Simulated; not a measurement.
The same bond dissociation along the group C, Si, Sn.

Calculated with an electronic-structure code (gas phase, PBE0-D4/def2-TZVP geometries, no zero-point term in ΔE). CCSD(T)/CBS is the MP2 limit (def2-TZVPP, def2-QZVPP) plus CCSD(T) − MP2 in def2-TZVPP, frozen cores. This one scheme is used for every species. DFT in def2-TZVPP. B3LYP here is the variant with VWN-RPA as its local correlation; programs differ in this. No spin–orbit coupling; open shells (•) take unrestricted orbitals. def2 core potentials past Kr. For Sn outer-core shells are correlated without core-valence functions, which leaves a few kJ/mol of doubt a bond.

| reaction | CCSD(T)/CBS(def2) (kcal/mol) |
| --- | --- |
| `CB(F)F` → `F[B]F`• + `[CH3]`• | 114.3 |
| `FB(F)[SiH3]` → `F[B]F`• + `[SiH3]`• | ? |
| `F[B](F)[SnH3]` → `F[B]F`• + `[SnH3]`• | 78.9 |

Q: Fill in the missing values. (Estimate.)

A: the program gave: `FB(F)[SiH3]` → `F[B]F`• + `[SiH3]`•: +91.1 kcal/mol.

Largest T1 diagnostic: 0.015, for `F[B]F`•.

Wall-clock times of runs on species here: CCSD(T)/def2-QZVPP single point (4 runs), 8.5 to 88 s each. They ran on 2 threads of AMD EPYC 7R13 (where recorded). Some shared hosts; development build.
